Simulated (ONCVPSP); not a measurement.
# Building the ONCV potential for lithium (Li) (PBE, fully relativistic).

Input for ONCVPSP 4.0.1:

```
# ATOM AND REFERENCE CONFIGURATION
# atsym  z   nc   nv     iexc    psfile
  Li 3.00    0    2        4      upf
#
#   n    l    f
    1    0    2.00
    2    0    1.00
#
# PSEUDOPOTENTIAL AND OPTIMIZATION
# lmax
    2
#
#   l,   rc,      ep,       ncon, nbas, qcut
    0    0.90    0.00    3    6   15.70
    1    0.75    0.13    3    6   12.40
    2    0.95    0.18    3    7   10.80
#
# LOCAL POTENTIAL
# lloc, lpopt,  rc(5),   dvloc0
    4    5    0.60    3.00
#
# VANDERBILT-KLEINMAN-BYLANDER PROJECTORs
# l, nproj, debl
    0    2    1.30
    1    1    2.20
    2    3    3.90
#
# MODEL CORE CHARGE
# icmod, fcfact, rcfact
    0    0.00    0.00
#
# LOG DERIVATIVE ANALYSIS
# epsh1, epsh2, depsh
   -3.00    5.00    0.02
#
# OUTPUT GRID
# rlmax, drl
    6.00    0.01
#
# TEST CONFIGURATIONS
# ncnf
    4
# nvcnf
#   n    l    f
    2
    1    0    2.00
    2    0    0.00
#
    2
    1    0    2.00
    2    0    0.50
#
    3
    1    0    2.00
    2    0    0.00
    2    1    1.00
#
    2
    1    0    1.00
    2    0    1.00
#
```

Command:

```bash
oncvpspr.x < Li.dat > Li.out
```

Resulting log (shortened: citation, most of the input echo, consistency checks and plot data are left out):

```
ONCVPSP  (Optimized Norm-Conservinng Vanderbilt PSeudopotential)
relativistic version 4.0.1

#   n    l    f        energy (Ha)
    1    0    2.00    -1.9056131D+00
    2    0    1.00    -1.0562406D-01

Reference configufation results
  iterations    22
  all-electron total energy (Ha)   -7.45219778D+00

Begin loop to  construct optimized pseudo wave functions
and semi-local pseudopoentials for all angular momenta

Calculating optimized projector #   1

 for l=   0

    Fraction of norm inside rc  0.836382
    Optimizing pswf for qcut=  15.70 a_B^-1,  ecut= 123.22 Ha
    Residual kinetic energy error=  2.16D-08 Ha

    Energy error per electron        Cutoff
         Ha          eV             Ha
         0.01000     0.27211       51.03
         0.00100     0.02721       68.57
         0.00010     0.00272       84.06
         0.00001     0.00027       96.20

Calculating optimized projector #   2

 for l=   0

    Fraction of norm inside rc  0.014928
    Optimizing pswf for qcut=  15.70 a_B^-1,  ecut= 123.22 Ha
    Residual kinetic energy error=  1.15D-08 Ha

    Energy error per electron        Cutoff
         Ha          eV             Ha
         0.01000     0.27211       22.05
         0.00100     0.02721       44.18
         0.00010     0.00272       64.83
         0.00001     0.00027       82.50

   Wellstate for l =  1  n =  2 kap= -2
     eigenvalue =   0.1300
     asymptotic potential =   0.6300
     half-point radius =  4.3690

Calculating optimized projector #   1

 for l=   1

    Fraction of norm inside rc  0.012921
    Optimizing pswf for qcut=  12.39 a_B^-1,  ecut=  76.80 Ha
    Residual kinetic energy error=  3.59D-07 Ha

    Energy error per electron        Cutoff
         Ha          eV             Ha
         0.01000     0.27211        4.55
         0.00100     0.02721       15.21
         0.00010     0.00272       31.76
         0.00001     0.00027       52.70

   Wellstate for l =  1  n =  2 kap=  1
     eigenvalue =   0.1300

Calculating optimized projector #   1

 for l=   1

    Fraction of norm inside rc  0.012929
    Optimizing pswf for qcut=  12.39 a_B^-1,  ecut=  76.80 Ha
    Residual kinetic energy error=  3.60D-07 Ha

    Energy error per electron        Cutoff
         Ha          eV             Ha
         0.01000     0.27211        4.56
         0.00100     0.02721       15.23
         0.00010     0.00272       31.80
         0.00001     0.00027       52.73

   Wellstate for l =  2  n =  3 kap= -3
     eigenvalue =   0.1800
     asymptotic potential =   0.6800
     half-point radius =  9.2961

   Wellstate for l =  2  n =  4 kap= -3
     eigenvalue =   4.0800
     asymptotic potential =   4.5800
     half-point radius =  2.3008

   Wellstate for l =  2  n =  5 kap= -3
     eigenvalue =   7.9800
     asymptotic potential =   8.4800
     half-point radius =  2.2022

Calculating optimized projector #   1

 for l=   2

    Fraction of norm inside rc  0.000137
    Optimizing pswf for qcut=  10.78 a_B^-1,  ecut=  58.13 Ha
    Residual kinetic energy error=  2.71D-08 Ha

    Energy error per electron        Cutoff
         Ha          eV             Ha
         0.01000     0.27211        0.67
         0.00100     0.02721        1.22
         0.00010     0.00272        3.26
         0.00001     0.00027        8.00

Calculating optimized projector #   2

 for l=   2

    Fraction of norm inside rc  0.049958
    Optimizing pswf for qcut=  10.78 a_B^-1,  ecut=  58.13 Ha
    Residual kinetic energy error=  5.89D-07 Ha

    Energy error per electron        Cutoff
         Ha          eV             Ha
         0.01000     0.27211        9.75
         0.00100     0.02721       16.28
         0.00010     0.00272       30.70
         0.00001     0.00027       39.97

Calculating optimized projector #   3

 for l=   2

    Fraction of norm inside rc  0.074620
    Optimizing pswf for qcut=  10.78 a_B^-1,  ecut=  58.13 Ha
    Residual kinetic energy error=  1.23D-06 Ha

    Energy error per electron        Cutoff
         Ha          eV             Ha
         0.01000     0.27211       16.04
         0.00100     0.02721       27.69
         0.00010     0.00272       42.05
         0.00001     0.00027       50.58

   Wellstate for l =  2  n =  3 kap=  2
     eigenvalue =   0.1800

   Wellstate for l =  2  n =  4 kap=  2
     eigenvalue =   4.0800

   Wellstate for l =  2  n =  5 kap=  2
     eigenvalue =   7.9799

Calculating optimized projector #   1

 for l=   2

    Fraction of norm inside rc  0.000137
    Optimizing pswf for qcut=  10.78 a_B^-1,  ecut=  58.13 Ha
    Residual kinetic energy error=  2.71D-08 Ha

    Energy error per electron        Cutoff
         Ha          eV             Ha
         0.01000     0.27211        0.67
         0.00100     0.02721        1.22
         0.00010     0.00272        3.26
         0.00001     0.00027        8.01

Calculating optimized projector #   2

 for l=   2

    Fraction of norm inside rc  0.049968
    Optimizing pswf for qcut=  10.78 a_B^-1,  ecut=  58.13 Ha
    Residual kinetic energy error=  5.89D-07 Ha

    Energy error per electron        Cutoff
         Ha          eV             Ha
         0.01000     0.27211        9.75
         0.00100     0.02721       16.30
         0.00010     0.00272       30.72
         0.00001     0.00027       39.99

Calculating optimized projector #   3

 for l=   2

    Fraction of norm inside rc  0.074635
    Optimizing pswf for qcut=  10.78 a_B^-1,  ecut=  58.13 Ha
    Residual kinetic energy error=  1.23D-06 Ha

    Energy error per electron        Cutoff
         Ha          eV             Ha
         0.01000     0.27211       16.04
         0.00100     0.02721       27.73
         0.00010     0.00272       42.06
         0.00001     0.00027       50.59

Construct Vanderbilt / Kleinmman-Bylander projectors

B matrix Hermiticity error, ll=  0  kap= -1
   1   2    3.6352D-05

  Orthonormal projector coefficients -9.8533E+00 -2.8445E+00

B matrix Hermiticity error, ll=  2  kap= -3
   1   2    1.7345D-06
   1   3   -6.4822D-06
   2   3    8.7722D-05

  Orthonormal projector coefficients  1.0422E+02 -1.9249E+00 -4.0235E-01

B matrix Hermiticity error, ll=  2  kap=  2
   1   2    1.7346D-06
   1   3   -6.4831D-06
   2   3    8.7738D-05

  Orthonormal projector coefficients  1.1993E+02 -1.8961E+00 -3.9869E-01

 Orthonormal scalar projector coefficients, l =  1
 -2.3679E+00 -7.3483E-08

 Orthonormal spin-orbit projector coefficients, l =  1
  1.7018E-03 -2.0448E-04

 Orthonormal scalar projector coefficients, l =  2
  1.1050E+02 -1.9125E+00 -4.0084E-01  2.1249E-05 -1.9097E-06 -4.2724E-07

 Orthonormal spin-orbit projector coefficients, l =  2
 -6.2943E+00 -3.9533E-03  1.7958E-03  3.7962E-04 -2.8217E-04  9.0915E-05

Pseudoatom total energy   -7.382873

Diagnostic tests using Vanderbilt-Kleinman-Bylander pseudopotentials
  relativistic with J = L +/- 1/2 projectors

   l  kap   rcore       rmatch      e in        delta e    norm test   slope test

   0  -1   0.9018764   0.9292594  -1.9056131  -0.0000066   1.0000574   1.0000606
   0  -1   0.9018764   0.9292594  -0.1056241   0.0000010   1.0000271   1.0000273

   1  -2   0.7537158   0.7766003   0.1300000  -0.0000257   1.0000012   1.0000012
   1   1   0.7537158   0.7766003   0.1299789  -0.0000098   1.0000022   1.0000022

   2  -3   0.9517631   0.9806607   0.1800000   0.0002045   1.0000535   1.0000535
   2   2   0.9517631   0.9806607   0.1799983   0.0002726   1.0000536   1.0000536
   2  -3   0.9517631   0.9806607   4.0800000   0.0002044   1.0001484   1.0001484
   2   2   0.9517631   0.9806607   4.0799395   0.0002677   1.0001496   1.0001496
   2  -3   0.9517631   0.9806607   7.9800000  -0.0000441   1.0003369   1.0003369
   2   2   0.9517631   0.9806607   7.9799144   0.0000033   1.0003397   1.0003397

Diagnostic tests using Vanderbilt-Kleinman-Bylander pseudopotentials
  relativistic with scalar and spin-orbit non-local projectors

   l  kap   rcore       rmatch      e in        delta e    norm test   slope test

   0  -1   0.9018764   0.9292594  -1.9056131  -0.0000066   1.0000574   1.0000606
   0  -1   0.9018764   0.9292594  -0.1056241   0.0000010   1.0000271   1.0000273

   1  -2   0.7537158   0.7766003   0.1300000  -0.0000256   1.0000012   1.0000012
   1   1   0.7537158   0.7766003   0.1299789  -0.0000097   1.0000022   1.0000022

   2  -3   0.9517631   0.9806607   0.1800000   0.0000925   1.0000567   1.0000567
   2   2   0.9517631   0.9806607   0.1799983   0.0004356   1.0000486   1.0000486
   2  -3   0.9517631   0.9806607   4.0800000   0.0000591   1.0001541   1.0001541
   2   2   0.9517631   0.9806607   4.0799395   0.0004826   1.0001408   1.0001408
   2  -3   0.9517631   0.9806607   7.9800000  -0.0002511   1.0003475   1.0003475
   2   2   0.9517631   0.9806607   7.9799144   0.0003129   1.0003234   1.0003234

Ghost test for J = L + 1/2

 Testing for bound ghosts
   n   l    E NL Schr. Eq   E Basis Diag.   E Cutoff

   1   0       -1.905620       -1.903583    155.49
   2   0       -0.105623        0.747652    155.49

   2   1       -0.040050        0.992375    168.71

 Testing for highly-localized positive-energy ghosts
       l    <radius>/rc     E Basis Diag.   E Cutoff

       2        0.407595      378.790597    375.41  WARNING - GHOST(+)

Ghost test for J = L - 1/2

 Testing for bound ghosts
   n   l    E NL Schr. Eq   E Basis Diag.   E Cutoff

   1   0       -1.905620       -1.903583    155.49
   2   0       -0.105623        0.747652    155.49

   2   1       -0.040052        0.992263    168.71

 Testing for highly-localized positive-energy ghosts
       l    <radius>/rc     E Basis Diag.   E Cutoff

       2        0.362937      391.584920    375.41  WARNING - GHOST(+)

Test configuration 0

   n   l kap    f        eae           eps        diff
   1   0  -1  2.0000   -1.90561314   -1.90561976   -6.63E-06
   2   0  -1  1.0000   -0.10562406   -0.10562311    9.50E-07

    Total energies and differences
      AE_ref= -7.45219778E+00  AE_tst= -7.45219778E+00  dif=  0.00E+00
      PS_ref= -7.38287273E+00  PS_tst= -7.38287273E+00  dif=  1.51E-14
      PSP excitation error= -1.51E-14

Test configuration 1

   n   l kap    f        eae           eps        diff
   1   0  -1  2.0000   -2.22018680   -2.21979473    3.92E-04
   2   0  -1  0.0000   -0.24960967   -0.24960967    0.00E+00

    Total energies and differences
      AE_ref= -7.45219778E+00  AE_tst= -7.25755713E+00  dif=  1.95E-01
      PS_ref= -7.38287273E+00  PS_tst= -7.18823876E+00  dif=  1.95E-01
      PSP excitation error=  6.69E-06

Test configuration 2

   n   l kap    f        eae           eps        diff
   1   0  -1  2.0000   -2.04908989   -2.04894643    1.43E-04
   2   0  -1  0.5000   -0.19634889   -0.19634345    5.44E-06

    Total energies and differences
      AE_ref= -7.45219778E+00  AE_tst= -7.37691255E+00  dif=  7.53E-02
      PS_ref= -7.38287273E+00  PS_tst= -7.30758882E+00  dif=  7.53E-02
      PSP excitation error=  1.32E-06

Test configuration 3

   n   l kap    f        eae           eps        diff
   1   0  -1  2.0000   -1.96093746   -1.96043239    5.05E-04
   2   0  -1  0.0000   -0.12299785   -0.24960967   -1.27E-01
   2   1  -2  0.6667   -0.05745869   -0.05745915   -4.65E-07
   2   1   1  0.3333   -0.05746359   -0.05746153    2.06E-06

    Total energies and differences
      AE_ref= -7.45219778E+00  AE_tst= -7.38652301E+00  dif=  6.57E-02
      PS_ref= -7.38287273E+00  PS_tst= -7.31720525E+00  dif=  6.57E-02
      PSP excitation error=  7.29E-06

Test configuration 4

   n   l kap    f        eae           eps        diff
   1   0  -1  1.0000   -3.15974391   -3.13285175    2.69E-02
   2   0  -1  1.0000   -0.45571443   -0.45450779    1.21E-03

    Total energies and differences
      AE_ref= -7.45219778E+00  AE_tst= -4.93828925E+00  dif=  2.51E+00
      PS_ref= -7.38287273E+00  PS_tst= -4.88030987E+00  dif=  2.50E+00
      PSP excitation error=  1.13E-02
```

The run took about 4.5 s on one core of a shared server CPU.
